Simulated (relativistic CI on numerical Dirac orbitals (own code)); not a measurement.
## One change at a time: Md III

Base calculation: Dirac-Coulomb-Breit CI, KLI orbitals optimised for each configuration, QED by a radiative potential, valence Slater integrals scaled by 0.85, P86 correlation energy added to each configuration.

Configuration list (outside the closed core [Xe] 4f14 5d10 6s2): 5f¹³6p⁶, 5f¹²6p⁶7s, 5f¹²6p⁶6d, 5f¹²6p⁶7p, 5f¹²6p⁶8s, 5f¹²6p⁶6f, 5f¹³6p⁵6d, 5f¹²6p⁶7d, 5f¹²6p⁶8p, 5f¹¹6p⁶7s7p, 5f¹²6p⁶9s, 5f¹²6p⁶8d, 5f¹¹6p⁶6d7p, 5f¹²6p⁶9p, 5f¹²6p⁶7f, 5f¹²6p⁶5g, 5f¹³6p⁵6f, 5f¹⁴6p⁵, 5f¹³6p⁵7s, 5f¹¹6p⁶6f7s. Double excitations out of closed p, d and f shells are left out; levels of such configurations are missing from the list, as are those of other unlisted configurations, and high levels can miss mixing partners.

Variants: (1) self-excluded LDA correlation estimate; (2) Slater integrals left unscaled; (3) Breit term removed. Shifts of the energy above 5f¹³6p⁶ ²F°7/2, in cm⁻¹, for the lowest level and the first level of each name with at least 55 % of one term (blank where a level changes its place among those of its configuration and J or its character, or is not in the variant):

```
           Level     Base    Δ(1)     Δ(2)     Δ(3)
  5f¹³6p⁶ ²F°7/2      0.0     0.0      0.0      0.0
  5f¹³6p⁶ ²F°5/2  15701.3    +4.4   +166.8   +568.9
5f¹²6p⁶7s ⁴H13/2  22857.8  +186.8  -2122.6  -1142.8
5f¹²6p⁶7s ²H11/2  23839.5  +188.7  -1944.9  -1143.7
 5f¹²6p⁶7s ⁴F9/2  26200.7  +169.2  -1640.3  -1210.4
 5f¹²6p⁶6d ⁴F9/2  30301.9  -126.2  -2760.0  -1072.0
5f¹²6p⁶6d ⁴G11/2  34616.4  -143.5  -2203.4  -1022.8
5f¹²6p⁶6d ⁴K17/2  36865.2  -151.3  -2030.8   -871.2
5f¹²6p⁶7s ⁴H11/2  38515.7  +192.4  -2000.5   -590.6
5f¹²6p⁶6d ⁴I15/2  40791.0  -151.6  -1397.7   -865.8
 5f¹²6p⁶6d ²D3/2  42685.7  -139.4  -1012.2  -1003.5
5f¹²6p⁶6d ⁴K13/2  49347.2  -149.1  -2093.2   -473.8
5f¹²6p⁶6d ⁴K15/2  53088.8  -151.1  -1841.1   -309.7
```

Correlation outside the listed configurations is missing or only estimated: errors of thousands of cm⁻¹ between configurations and terms are usual at this charge. Rates and lifetimes follow the computed energies and can be off by large factors. The fine structure of a lone outer electron comes out too small, for d and f at times inverted, and misplaced configurations move strength between like terms.

Ionisation energy from the two ground configurations alone: base 23.72 eV; self-excluded LDA correlation estimate 23.98 eV; Slater integrals left unscaled 23.54 eV; Breit term removed 23.58 eV. The NIST ASD value (semi-empirical) is 24.3 eV. The gap of more than 2 % comes from missing correlation, or from a tabulated value that is itself an estimate.

LS names give the leading component of a level, which can be under half, so a name can repeat, a term be missing and a line seem to break the LS rules.

Time and hardware: 4 timed runs behind this took 5.7 to 6.3 s of wall time each, on one thread of Intel Xeon 6975P-C (Granite Rapids). The hosts were shared with other jobs.
